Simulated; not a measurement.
Species: Bk LIV. Configuration: [Kr] 4d8. All-electron calculation, scalar-relativistic Kohn-Sham, SOGGA, spin-polarised, spherical densities, finite nucleus; open shells are filled with parallel spins first (spin-orbit coupling, left out, can overturn this in heavy ions); Fermi nuclear charge, rms radius 5.82 fm (estimated from 0.836 A^(1/3) + 0.57 fm). Program: a radial shooting solver on a logarithmic mesh with Libxc functionals.

Normalised radial functions P(r) = r R(r), r in bohr:

```
   r/bohr * 4p up, o 4d up (the largest magnitude, 2.09, reaches the edge; | marks zero, & curves that meet)
0.0006575                             &
0.0008358                             &
 0.001054                             &
  0.00134                             &
 0.001703                             &
 0.002165                             o*
 0.002731                             o*
 0.003472                             o*
 0.004413                             o *
  0.00561                             o  *
 0.007132                             o   *
 0.008995                             o    *
  0.01143                             |o     *
  0.01454                             |o       *
  0.01848                             | o        *
   0.0233                             |  o        *
  0.02963                             |    o       *
  0.03766                             |       o *
  0.04788                             |    *      o
  0.06086                          *  |              o
  0.07676                 *           |                o
  0.09758            *                |               o
    0.124              *              |        o
   0.1577                          &  |
   0.1989            o                |             *
   0.2528   o                         |                          *
   0.3214   o                         |                          *
   0.4086           o                 |                *
   0.5194                     o       |      *
    0.655                           o | *
   0.8327                             &
```

4p up: eigenvalue -3635.0 eV, 2 radial nodes at r = 0.0562, 0.164 bohr, <r> = 0.292 bohr, 90 % of the charge inside 0.417 bohr. 4d up: eigenvalue -3236.6 eV, 1 radial node at r = 0.149 bohr, <r> = 0.291 bohr, 90 % of the charge inside 0.424 bohr.

Run time: the run behind this took 0.25 s (wall time) on one thread (processor not recorded).
